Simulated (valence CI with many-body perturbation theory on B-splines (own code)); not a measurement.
## Energy levels of Rf64+

Calculated by valence CI with perturbative core correlation (CI+MBPT): four valence electrons over a frozen Dirac-Fock core [Kr], a basis of 9 s, 9 p, 10 d, 8 f, 5 g, 3 h, 1 i functions for each j, with the one-electron correlation potential Σ1, the two-electron term Σ2, the three-electron term Σ3, Breit, model QED; selected CI, second order for the rest (own B-spline code, finite nucleus).

No measured spectrum was set against this ion. As an estimate, large intervals hold to a few tenths of a per cent, small ones and those within an open d or f shell to about a per cent. The list stops below the first excitations out of the core. Only levels of the ground parity were solved; by the run's estimate the other parity begins above the list, which can be wrong where configurations are misplaced.

Levels 1 to 14 of 14, with energies above the lowest level, (4d3/2^4) J=0. "Leading %" is the weight of the configuration and term that name the level; weights of strongly mixed levels are sums over their largest components and can fall short. In the jj column 3d3/2^4 stands for four electrons in 3d with j = 3/2.

```csv
No.,Configuration,Term,J,E (cm⁻¹),Leading %,g,Second component,Leading jj
1,4d4,3P,0,0,62,,22 % 4d4 5D,4d3/2^4 (100 %)
2,4d4,5D,1,833010,52,1.491,48 % 4d4 3P,4d3/2^3 4d5/2 (100 %)
3,4d4,1G,4,896970,27,1.046,27 % 4d4 3F,4d3/2^3 4d5/2 (100 %)
4,4d4,1D,2,916870,22,1.164,22 % 4d4 5D,4d3/2^3 4d5/2 (99 %)
5,4d4,3F,3,931020,32,1.084,20 % 4d4 3G,4d3/2^3 4d5/2 (99 %)
6,4d4,5D,2,1707000,62,1.353,15 % 4d4 3P,4d3/2^2 4d5/2^2 (99 %)
7,4d4,5D,0,1711400,68,,25 % 4d4 1S,4d3/2^2 4d5/2^2 (100 %)
8,4d4,3H,4,1729400,41,1.127,30 % 4d4 5D,4d3/2^2 4d5/2^2 (100 %)
9,4d4,5D,3,1737200,47,1.195,25 % 4d4 3G,4d3/2^2 4d5/2^2 (99 %)
10,4d4,3H,5,1756700,65,1.081,35 % 4d4 3G,4d3/2^2 4d5/2^2 (100 %)
11,4d4,1I,6,1774600,57,1.060,43 % 4d4 3H,4d3/2^2 4d5/2^2 (100 %)
12,4d4,3D,1,1784600,47,1.015,37 % 4d4 3P,4d3/2^2 4d5/2^2 (99 %)
13,4d4,3F,3,1794600,45,1.032,25 % 4d4 3G,4d3/2^2 4d5/2^2 (100 %)
14,4d4,3G,4,1803900,49,1.031,42 % 4d4 1G,4d3/2^2 4d5/2^2 (100 %)
```

The ionisation energy to 4d3 2D_3/2 of the next ion comes out as 4490.8 eV (NIST: 4489 ± 24 eV (theoretical)). All 14 levels together are meant to be complete up to 1809100 cm⁻¹.

Cost: the run behind this took 91 s on one thread of Arm Neoverse V2. The host was shared with other jobs, which can slow a run.
